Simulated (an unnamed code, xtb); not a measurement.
GFN2-xTB against B3LYP (VWN5)-D3(BJ) for GeF3(OH), multiplicity 1. Each level is taken at its own relaxed geometries (xtb for GFN2-xTB; the unnamed code for the rest; where no basis is named, def2-TZVP; DFT functionals carry a dispersion term only where D3 is named).

The structure compared is the lowest at B3LYP (VWN5)-D3(BJ) among those that both levels reach and that pass the checks made (modes over 15 cm⁻¹, clear bonding, no singlet with degenerate open orbitals and, where defined, T1 under 0.022 for singlets or 0.03 for open shells and <S²> within 0.1 of the pure value). Its geometry at B3LYP (VWN5)-D3(BJ):

```xyz
6

Ge     0.1484     0.2571     0.2106
F      0.2232     0.3866     1.9088
F      1.7469     0.2829    -0.4078
F     -0.6285     1.6543    -0.4078
O     -0.6990    -1.2107    -0.1782
H     -0.7912    -1.3705    -1.1254
```
Charge 0, spin multiplicity 1.

```json
[
 {"quantity": "Cs saddle (mode on H atoms) above the Cs minimum (kcal/mol)", "GFN2-xTB": "0.2", "B3LYP (VWN5)-D3(BJ)": "0.1", "GFN2-xTB − B3LYP (VWN5)-D3(BJ)": "+0.1"},
 {"quantity": "mean F–Ge bond (Å)", "GFN2-xTB": "1.686", "B3LYP (VWN5)-D3(BJ)": "1.711", "GFN2-xTB − B3LYP (VWN5)-D3(BJ)": "-0.025"},
 {"quantity": "mean O–Ge bond (Å)", "GFN2-xTB": "1.676", "B3LYP (VWN5)-D3(BJ)": "1.739", "GFN2-xTB − B3LYP (VWN5)-D3(BJ)": "-0.063"},
 {"quantity": "mean O–H bond (Å)", "GFN2-xTB": "0.959", "B3LYP (VWN5)-D3(BJ)": "0.965", "GFN2-xTB − B3LYP (VWN5)-D3(BJ)": "-0.005"},
 {"quantity": "highest mode (cm⁻¹)", "GFN2-xTB": "3567", "B3LYP (VWN5)-D3(BJ)": "3817", "GFN2-xTB − B3LYP (VWN5)-D3(BJ)": "-250"},
 {"quantity": "harmonic zero-point energy (kcal/mol)", "GFN2-xTB": "10.98", "B3LYP (VWN5)-D3(BJ)": "12.93", "GFN2-xTB − B3LYP (VWN5)-D3(BJ)": "-1.95"}
]
```

Energy differences are electronic, without zero-point terms. The ab initio and DFT runs are restricted. Only some starts were tried; other isomers or loose complexes may lie lower. Modes are matched by rank, not by symmetry. 

B3LYP (VWN5)-D3(BJ) is itself an approximate functional, so these are differences between two approximations. Differences are taken before rounding.
Bonds are judged by distance (1.2 times the sum of covalent radii, 1.32 for bridging hydrogen, 1.5 where pieces are held stiffly; atoms across a flat four-ring of two O, N, S or halogen bridges, and doubly bridged s-block atoms, are not joined).
